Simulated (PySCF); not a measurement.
Where the electron goes

Species: Au(PF3)(CN), CAuF3NP (singlet state).
Cartesian coordinates in Å at the PBE0-D3(BJ)/def2-SVP level; atoms count from 1:
```
atom  x, y, z in Å
Au1   -0.0041    0.0192   -0.8634
P2    -0.0033   -0.0313    1.3833
F3    -1.1158    0.7793    2.1357
F4     1.2708    0.5078    2.1225
F5    -0.1548   -1.4230    2.0908
C6     0.0020    0.0647   -2.8532
N7     0.0053    0.0833   -4.0158
```

Level of theory: PySCF, TDDFT CAM-B3LYP/def2-SVPD, vertical, gas phase, core orbitals frozen in the response, def2 core potentials past Kr. Spin–orbit coupling is left out.

Kohn–Sham orbitals with the atoms that hold most of them (Löwdin shares over 4%, at most four atoms):

| orbital | ε (eV) | atoms |
| --- | --- | --- |
| HOMO-3 | -11.44 | N7 44%, Au1 34%, C6 8%, P2 7% |
| HOMO-2 | -10.55 | Au1 46%, N7 26%, C6 23% |
| HOMO-1 | -10.38 | N7 49%, C6 38%, Au1 11% |
| HOMO | -10.38 | N7 49%, C6 38%, Au1 11% |
| LUMO | -1.44 | Au1 38%, P2 28%, F4 8%, F5 8% |
| LUMO+1 | -1.43 | Au1 38%, P2 28%, F3 9%, F5 7% |
| LUMO+2 | 0.58 | P2 25%, F5 17%, F3 17%, Au1 17% |

Within 0.005 eV of a neighbour in this list lie HOMO-1/HOMO and LUMO/LUMO+1 (point group found: C3v); within a degenerate set the shares of single atoms can hang on how the components are chosen.

Question: How does S1 compare with the orbital gap of 8.94 eV?

Answer: S1 is at 5.74 eV (f = 0.058), 3.20 eV below the gap, made of HOMO-2→LUMO/LUMO+1 (≥78%), HOMO-3→LUMO/LUMO+1 (≥11%). S1/S2 lie within about 0.01 eV of each other. Its leading pair isn't HOMO and LUMO; the energies of that pair differ by 9.11 eV. Without the coupling terms of the response equations the lowest excitation would equal the gap.

For S1 the Löwdin share of gold is 46% in HOMO-2 and 38% in LUMO.

Next come S2 at 5.75 eV (f 0.056), HOMO-2→LUMO/LUMO+1 (≥76%), HOMO-3→LUMO/LUMO+1 (≥11%); S3 at 5.75 eV (f 0.0042), HOMO-1/HOMO→LUMO/LUMO+1 (≥64%); S4 at 5.85 eV (f 0.0000), HOMO-1/HOMO→LUMO/LUMO+1 (≥88%); S5 at 5.85 eV (f 0.0000), HOMO-1/HOMO→LUMO/LUMO+1 (≥88%).

Orbitals of the list HOMO-3 to LUMO+2 that lie within 0.01 eV of each other are written together with a slash and their weights summed (≥ marks a lower bound); for degenerate orbitals outside that list single weights are arbitrary.

Löwdin shares depend on the basis, the more so with diffuse functions.

Timing: the TDDFT CAM-B3LYP/def2-SVPD run behind this (7 atoms in its input) took 2 min on one thread (processor not recorded).
